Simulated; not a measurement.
`BC#CN` + H₂ → BH₃ + `C#CN`  (hydrogenolysis of a B–C bond)

Gas-phase electronic energies from the program, PBE0-D4/def2-TZVP geometries. CBS: MP2 limit from def2 TZ/QZ plus the TZ coupled-cluster correction, frozen cores. This one scheme is used for every species. DFT in def2-TZVPP. HSE06 is defined as in plane-wave codes. Each species was taken in one conformer, which may not be the lowest.

| species | HSE06-D4 energy (Eh) |
| --- | --- |
| `BC#CN` | -158.00450 |
| H₂ | -1.16802 |
| BH₃ | -26.56417 |
| `C#CN` | -132.57386 |

(1) Work out ΔE.

Largest T1 diagnostic among the species: 0.015.

Answers

(1) ΔE = (-26.56417) + (-132.57386) − (-158.00450) − (-1.16802) = 0.03449 Eh = +90.6 kJ/mol. CCSD(T)/CBS gives +70.2 kJ/mol.

Leaving LDA and LC-ωPBE aside and taking each functional with its dispersion term where it has one, the values, not all of them listed here, spread over 30.1 kJ/mol, from ωB97X-V to PBE-D4. LDA lies +12.7 kJ/mol from PBE without D4. From BLYP to BHLYP (50 % exact exchange), in def2-TZVPP and without D4, ΔE moves by −21.3 kJ/mol.

Wall times of runs on species here (2 to 8 atoms): HSE06-D4/def2-TZVPP single point (2 runs), 0.45 to 0.6 s each; PBE0-D4/def2-TZVP vibrational analysis (4 runs), 0.15 to 57 s each. They ran on 2 threads of Arm Neoverse V2 (where recorded). Some hosts were shared with other jobs. The program was a development build.
